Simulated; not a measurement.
`C1O[SiH2][SiH2][SiH2]1` at its PBE0-D4/def2-TZVP geometry, where that method's forces vanish. Total charge 0; spin multiplicity 1.

```xyz
13

C     0.3573    1.2555   -0.8856
O     1.4765    0.6216   -0.2788
Si    1.4291   -0.9950    0.0963
Si   -0.7857   -1.2498    0.8417
Si   -1.2373    0.9354    0.1300
H     0.2218    0.9032   -1.9171
H     0.5769    2.3248   -0.9429
H     1.6878   -1.8254   -1.1162
H     2.5080   -1.2295    1.0862
H    -0.9299   -1.4462    2.3074
H    -1.5574   -2.2893    0.1106
H    -1.2974    1.8755    1.2821
H    -2.4496    1.1193   -0.7138
```

(1) What forces (eV/Å) does r2SCAN-D4/def2-TZVPP give on these atoms in the Gaussian-basis code of the program? (Best estimate.)

Answers

(1) The program gave:
```
C1  -0.244  0.167 -0.158
O2   0.287 -0.060  0.134
Si3  0.028 -0.077  0.022
Si4 -0.029 -0.041  0.021
Si5 -0.075  0.004  0.029
H6   0.010 -0.002 -0.018
H7   0.015 -0.004 -0.009
H8   0.000  0.005  0.012
H9  -0.009  0.003 -0.026
H10 -0.002 -0.002 -0.015
H11  0.001  0.009  0.012
H12  0.005 -0.009 -0.017
H13  0.012  0.006  0.011
```

Wall times of runs on this molecule (13 atoms): r2SCAN-D4/def2-TZVPP single point, 5.5 s; PBE0-D4/def2-TZVPP single point, 6.5 s; PBE0-D4/def2-TZVP relaxation, 47 s; PBE0-D4/def2-TZVP vibrational analysis, 4.6 min. They ran on 4 threads of Intel Xeon Platinum 8375C. The hosts were shared with other jobs. The program was a development build.
